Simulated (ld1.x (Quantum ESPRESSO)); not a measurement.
## molybdenum: ultrasoft pseudisation with PBEsol, scalar-relativistic reference atom.

Mo (Z = 42), ultrasoft, made with ld1.x (Quantum ESPRESSO) 7.5 (PBEsol, scalar-relativistic). Core [Ar] 3d10, reference 4s2 4p6 4d3 5s0 5p0 (charge +3). Waves: 4s (bound): rcut 1.40, rcutus 1.55 bohr; 5s (bound, empty): rcut 1.40, rcutus 1.55 bohr; 4p (bound): rcut 1.70, rcutus 2.00 bohr; 5p (bound, empty): rcut 1.70, rcutus 2.00 bohr; 4d (bound): rcut 1.20, rcutus 1.60 bohr; 4d channel at -1.7 Ry: rcut 1.20, rcutus 1.60 bohr. Local part: all-electron potential smoothed inside 1.25 bohr (lloc = -1). Core correction: none. Augmentation charge: built from norm-conserving waves at rcut, not smoothed further.

All-electron outer shells of the reference configuration (PBEsol, scalar-relativistic, ld1.x):

| shell | level (eV) | outermost node (bohr) | outermost maximum (bohr) |
| --- | --- | --- | --- |
| 3d | -253.76 | – | 0.32 |
| 4s | -96.23 | 0.51 | 0.99 |
| 4p | -69.97 | 0.52 | 1.06 |
| 4d | -32.88 | 0.53 | 1.32 |
| 5s | -26.54 | 1.30 | 2.46 |
| 5p | -20.47 | 1.46 | 2.86 |

Q: Is the overlap operator S = 1 + Σ q|β⟩⟨β| positive definite (Bessel basis up to 400 Ry)?

A: No: its lowest eigenvalue is -0.211, in the p channel, so the generalised eigenproblem breaks down once the basis is large enough.

Its largest configuration-test error is -1091 meV (4s2 4p6 4d4 5s1 5p0), which is poor. 2 of 7 tests not solved or not reliable. Not counted: 4s2 4p6 4d5 5s0 5p1 (pseudo-atom not self-consistent, printed error -2.0 eV).

A Bessel basis up to 400 Ry misses an occupied level by 1.48 Ry, so cutoffs and ghosts were not judged. Its overlap operator is not positive definite in a basis up to 400 Ry (lowest eigenvalue p -0.21), so the file is unfit for use: the generalised eigenproblem breaks down once the basis is large enough, and its test numbers describe a broken file.

The calculation behind this took 7.1 s of wall time on one thread (processor not recorded).
